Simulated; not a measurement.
Results of a calculation; reference values are marked as such.
Am2+, 93 electrons, occupied as [Xe] 4f14 5d10 5f7 6s1.75 6p6 7p0.25 (fractional occupations, a model configuration).

Code: a radial shooting solver on a logarithmic mesh with Libxc functionals. Model: non-relativistic Kohn-Sham, SCAN, spin-polarised, spherical densities, point nucleus; open shells are filled with parallel spins first (spin-orbit coupling, left out, can overturn this in heavy ions); meta-GGA in the generalised Kohn-Sham scheme; relativity is left out, which matters for an element this heavy.

Energy parts (eV):
| part | energy |
|---|---|
| total | -753784.95 |
| kinetic | 753639.54 |
| electron-nucleus | -1787146.21 |
| Hartree | 292255.95 |
| exchange-correlation | -12534.23 |

Orbitals (lengths in bohr, moments of r in powers of bohr; r(90%) holds 90 % of the orbital's charge):
orbital  occ.  eigenvalue (eV)       <r^4>  r(90%)
1s up       1        -107495.2   2.882e-07  0.0283
1s down     1        -107495.2   2.882e-07  0.0283
2s up       1        -18798.33  0.00004481   0.102
2s down     1        -18798.16  0.00004481   0.102
2p up       3        -18203.24  0.00002773  0.0903
2p down     3        -18203.13  0.00002773  0.0903
3s up       1        -4808.016    0.001426   0.240
3s down     1        -4807.220    0.001426   0.240
3p up       3        -4512.655    0.001235   0.233
3p down     3        -4511.855    0.001235   0.233
3d up       5        -3962.034   0.0007856   0.209
3d down     5        -3961.274   0.0007855   0.209
4s up       1        -1248.169     0.02679   0.497
4s down     1        -1247.813     0.02677   0.497
4p up       3        -1109.508     0.02745   0.501
4p down     3        -1109.069     0.02742   0.501
4d up       5        -851.9708     0.02820   0.507
4d down     5        -851.3403     0.02814   0.507
4f up       7        -496.7643     0.02760   0.505
4f down     7        -495.7162     0.02747   0.505
5s up       1        -284.4211      0.4607    1.01
5s down     1        -280.0133      0.4589    1.01
5p up       3        -229.6686      0.5535    1.06
5p down     3        -224.9761      0.5525    1.06
5d up       5        -133.7792      0.8887    1.20
5d down     5        -128.5515      0.8984    1.20
6s up       1         -50.7816       12.17    2.30
6s down  0.75         -48.7303       13.53    2.36
6p up       3         -35.9544       20.10    2.61
6p down     3         -34.0461       22.04    2.67
5f up       7         -25.1194       5.479    1.85
7p up    0.25          -9.9038       824.3    6.62

The highest occupied level is 7p up at -9.904 eV. Spin moment in Bohr magnetons: 7.5. The electron density at the nucleus is 6.195e+05 e/bohr^3. The spin density at the nucleus is 20.35 e/bohr^3 (1s 0.04, 2s -0.67, 3s -1.26, 4s 0.59, 5s -5.07, 6s 26.72).

Empty levels of this run are not shown, since the potential may be unsettled where no density lies.

The calculation behind this took 0.33 s of wall time on one thread (processor not recorded).
